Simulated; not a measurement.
The same redistribution along the group F, Cl, Br.

Calculated with an electronic-structure code (gas phase, PBE0-D4/def2-TZVP geometries, no zero-point term in ΔE). CCSD(T)/CBS adds triple-zeta CCSD(T) − MP2 to the extrapolated MP2 energy (def2 sets, frozen cores). This one scheme is used for every species. DFT in def2-TZVPP. For Br outer-core shells are correlated without core-valence functions, which leaves a few kJ/mol of doubt a bond. Scalar relativity is left out up to krypton. Each species was taken in one conformer, which may not be the lowest.

```
                                                                   reaction  PBE0-D4 (kJ/mol)  CCSD(T)/CBS(def2) (kJ/mol)
  `F[SiH3]` + `[OH][AlH][CH2]N[SiH3]` → `F[SiH2]N[SiH3]` + `[CH3][AlH][OH]`              -171                        -180
`[SiH3]Cl` + `[OH][AlH][CH2]N[SiH3]` → `[SiH3]N[SiH2]Cl` + `[CH3][AlH][OH]`              -162                        -172
`[SiH3]Br` + `[OH][AlH][CH2]N[SiH3]` → `[SiH3]N[SiH2]Br` + `[CH3][AlH][OH]`              -160                        -170
```

Largest T1 diagnostic: 0.012, for `[OH][AlH][CH2]N[SiH3]`.

Wall-clock times of runs on species here: PBE0-D4/def2-TZVP vibrational analysis (7 runs), 7.5 s to 2 min each. They ran on 2 to 4 threads of various AMD EPYC, Arm Neoverse and Intel Xeon processors (where recorded), plus one NVIDIA H100 GPU for one of the runs. Some shared hosts and GPUs; development build.
